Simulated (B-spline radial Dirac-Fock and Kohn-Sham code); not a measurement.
The computed values come from an atomic code on a B-spline grid: multi-electron Dirac-Fock with separately optimised hole states, Breit and Lamb-shift corrections added in first order. No correlation.

Q: An atom or ion in its tabulated ground configuration has these computed binding energies (the last is its least bound level). Which is it?

```tsv
level	binding energy (eV)
K	72103.6
L1	14622.5
L2	14073.3
M1	5168.4
M2	4932.0
M3	4619.1
M4,5	4207.1
```

A: W⁴⁷⁺: Z = 74 with 27 electrons, [Ar] 3d9. The hydrogen-like estimate √(E/Ry) = 72.8 for the K level lies 1.2 below Z (screening lowers it, relativity raises it); the outermost level, at 4207.1 eV, fixes the charge.

Q: An atom or ion in its tabulated ground configuration has these computed binding energies (the last is its least bound level). Which is it?

```
level  binding energy (eV)
   3s               8829.2
3d3/2               6072.9
4d3/2               2057.0
4f7/2               1521.5
   5s               1324.5
5p3/2               1089.2
   5d                933.1
```

A: Lr³⁰⁺: Z = 103 with 73 electrons, [Xe] 4f14 5d5.

Q: An atom or ion in its tabulated ground configuration has these computed binding energies (the last is its least bound level). Which is it?

```
level  binding energy (eV)
   2s               2852.2
2p3/2               2520.3
   3s                615.4
3p3/2                509.1
3d5/2                348.1
   4s                185.8
   4p                157.5
```

A: Nb⁸⁺: Z = 41 with 33 electrons, [Ar] 3d10 4s2 4p3.

Q: An atom or ion in its tabulated ground configuration has these computed binding energies (the last is its least bound level). Which is it?

```tsv
level	binding energy (eV)
K	98311.4
L1	20071.7
L2	19365.7
M1	6795.9
M5	5264.1
N2	3038.4
N3	2840.9
```

A: At⁴⁹⁺: Z = 85 with 36 electrons, [Ar] 3d10 4s2 4p6. The hydrogen-like estimate √(E/Ry) = 85.0 for the K level lies 0.0 above Z (screening lowers it, relativity raises it); the outermost level, at 2840.9 eV, fixes the charge.
